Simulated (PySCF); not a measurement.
Excitations are Tamm–Dancoff values on a coarser integration grid. The basis has no diffuse functions, so Rydberg states are missing or too high.

Z-matrix (Å, degrees):
```
C
O 1 1.3898
H 2 0.9647 1 108.41
H 1 1.0898 2 107.83 3 -179.32
H 1 1.0923 4 109.26 2 122.15
S 1 1.8231 4 104.59 5 115.36
S 6 2.0501 1 100.60 4 179.61
H 7 1.3444 6 99.30 1 87.14
```
Charge 0, multiplicity 1.

Task: What is the computed dipole moment, S1–T1 gap (TDA) and S1 excitation (TDA) (PBE-D3(BJ)/def2-TZVP // CAM-B3LYP-D3(BJ)/def2-TZVP run with PySCF)?

Result: 
| Property | Value |
|---|---|
| dipole moment | 1.96 D |
| S1–T1 gap (TDA) | 0.67 eV |
| S1 excitation (TDA) | 4.47 eV |
